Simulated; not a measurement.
`[CH3][AlH][O][SiH2][GaH2]` + NH₃ → `N[SiH2][GaH2]` + `[CH3][AlH][OH]`  (ligand exchange at the Si–O bond)

Computed with an electronic-structure code on PBE0-D4/def2-TZVP structures; ΔE is electronic, products minus reactants. CBS: MP2 limit from def2 TZ/QZ plus the TZ coupled-cluster correction, frozen cores. This one scheme is used for every species. Functionals use def2-TZVPP. B3LYP here is the variant with VWN-RPA as its local correlation; programs differ in this. For Ga outer-core shells are correlated without core-valence functions, which leaves a few kJ/mol of doubt a bond. Scalar relativity is left out up to krypton. One conformer a species, not always the lowest.

`[CH3][AlH][O][SiH2][GaH2]`:

```xyz
13

C     2.751   -0.535   -0.620
Al    1.496    0.878   -0.173
O    -0.151    0.595   -0.401
Si   -1.766    0.414   -0.496
Ga   -2.693   -0.591    1.497
H     2.539   -1.442   -0.043
H     3.788   -0.249   -0.426
H     2.670   -0.812   -1.676
H     1.902    2.297    0.399
H    -2.415    1.740   -0.734
H    -2.106   -0.427   -1.685
H    -4.236   -0.883    1.636
H    -1.778   -0.985    2.721
```

NH₃:

Z-matrix (Å, degrees):
```
N
H 1 1.013
H 1 1.013 2 107.1
H 1 1.013 2 107.1 3 -114.5
```

`N[SiH2][GaH2]`:

Cartesian coordinates in Å:
```
N 0.298 1.627 0.189
Si -0.067 0.046 0.783
Ga -0.347 -1.459 -1.079
H 0.913 1.726 -0.602
H 0.411 2.397 0.828
H -1.312 0.144 1.599
H 0.958 -0.538 1.712
H 0.201 -1.089 -2.511
H -1.056 -2.855 -0.920
```

`[CH3][AlH][OH]`:

Cartesian coordinates in Å:
```
C -0.288 -0.912 -0.832
Al -0.153 0.604 0.373
O 1.295 0.789 1.246
H -1.091 -1.589 -0.522
H 0.640 -1.486 -0.871
H -0.532 -0.588 -1.849
H -1.307 1.674 0.594
H 1.435 1.507 1.860
```

CCSD(T)/CBS gives +15.0 kcal/mol.

Q: Another level gave +14.3 kcal/mol. Which?
A. PBE-QIDH/def2-TZVPP
B. revPBE/def2-TZVPP
C. B3LYP-D4/def2-TZVPP
D. BHLYP-D4/def2-TZVPP

A: A. PBE-QIDH 14.3, B3LYP-D4 15.5, revPBE 12.9, BHLYP-D4 16.8 kcal/mol.

Largest T1 diagnostic among the species: 0.013.

From PBE to PBE0 (25 % exact exchange), in def2-TZVPP and without D4, ΔE moves by +0.8 kcal/mol. Leaving LDA and LC-ωPBE aside and taking each functional with its dispersion term where it has one, the values, not all of them listed here, spread over 3.6 kcal/mol, from revPBE-D4 to BHLYP-D4. The D4 term adds +0.8 kcal/mol with B3LYP and +0.6 kcal/mol with PBE0; it sums over pairs of atoms, weighted by their polarisabilities, and B3LYP, whose exchange is more repulsive, gets the larger term.

CCSD(T)/CBS has its own doubt, a few kJ/mol and more with outer-core shells, so smaller differences from it don't rank the levels.

Wall times of runs on species here (4 to 13 atoms): revPBE-D4/def2-TZVPP single point (4 runs), 0.56 to 2.6 s each on 2 threads, plus one NVIDIA H100 GPU for one of the runs; PBE-D4/def2-TZVPP single point (4 runs), 1.1 to 3.1 s each on 2 threads, plus one NVIDIA H100 GPU for one of the runs; B3LYP-D4/def2-TZVPP single point (4 runs), 0.83 to 4.6 s each on 2 threads, plus one NVIDIA H100 GPU for one of the runs; PBE0-D4/def2-TZVP vibrational analysis (4 runs), 7.5 s to 1.8 min each on 2 threads, plus one NVIDIA H100 GPU for one of the runs. They ran on AMD EPYC 7R13 or Arm Neoverse V2 (where recorded). Some hosts and some GPUs were shared, so the times are rough. The program was a development build.
